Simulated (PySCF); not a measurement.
## Unknowns

[PySCF 2.14.0 with density-fitted response routines: coordinates at the GFN2-xTB level; NMR shieldings at PBE0/pcSseg-1/GIAO; a single conformation; one averaged value for each set of equivalent atoms; no relativistic terms; in vacuum]

Scale: TMS for ¹H (31.72 ppm) and ¹³C (186.93 ppm) (reference shieldings calculated alike). Splittings of carbon signals by F and P are missing where no couplings were computed. Where no couplings were computed, multiplicities follow the n + 1 count of equivalent neighbours, and m marks all less simple cases (inequivalent or close neighbours, rings, F or P nearby). Shifts are as computed. Against solution values, carbons near 30 ppm lie about +3 ppm off and those near 130 ppm about +5 ppm. Of 246 compounds with measured shifts, 49 miss one by over three times the rms of a fit or turn the order of signals round; such compounds aren't used in these exercises. Carbons bonded to Cl come out too deshielded.

Q: C6H4ClF. ¹H NMR (400 MHz, computed): δ 7.70 (m, 1H), 7.48 (m, 1H), 7.44 (m, 1H), 7.36 (m, 1H). ¹³C{¹H} NMR (computed): δ 168.8 (C), 137.5 (CH), 133.4 (CH), 133.2 (C), 129.6 (CH), 122.8 (CH). What is it?

A: SMILES ClC1=CC=CC=C1F. The formula gives 4 degrees of unsaturation (1 ring in the answer). 6 carbon signals for 6 carbons: no two carbons are equivalent. Carbon types of the structure: 2 × C, 4 × CH, which accounts for all hydrogens. δC 168.8: aromatic carbon bearing fluorine; σ withdrawal by the attached heteroatom moves it downfield of the ring CH carbons. δC 137.5, 133.4, 129.6, 122.8: aromatic CH. δC 133.2: aromatic carbon bearing chlorine. δH 7.70, 7.48, 7.44, 7.36: hydrogen on an aromatic CH; the ring current deshields protons in the ring plane.

The data come from this structure; uniqueness wasn't tested.

Q: C4H8O2. ¹H NMR (500 MHz, computed): δ 3.85 (s, 3H), 2.34 (q, 2H), 1.12 (t, 3H). ¹³C{¹H} NMR (computed): δ 181.2, 53.6, 30.3, 10.6. Give a structure.

A: SMILES CCC(=O)OC. Rings plus π bonds: 1 (no ring in the answer). 4 carbon signals for 4 carbons: no two carbons are equivalent. Carbon types of the structure: 1 × C, 1 × CH2, 2 × CH3, which accounts for all hydrogens. δC 181.2: ester carbonyl carbon; it is a carbonyl in resonance with an O or N lone pair, the region of acids, esters and amides. δC 30.3: sp3 CH2 α to a carbonyl; α to the electron-withdrawing carbonyl group. δH 3.85: hydrogen on a methyl carbon bonded to O; its carbon carries O, which withdraws density. δH 2.34: hydrogen on an sp3 CH2 α to a carbonyl; α to C=O.

This is the structure that produced the data.

Time and hardware: of two timed runs behind this (PBE0/pcSseg-1 NMR shielding; inputs of 12 to 14 atoms), the shorter took 11 s of wall time and the longer 21 s, on one thread of Intel Xeon at 2.3 GHz (where recorded). Some hosts were shared with other jobs, which can slow a run.
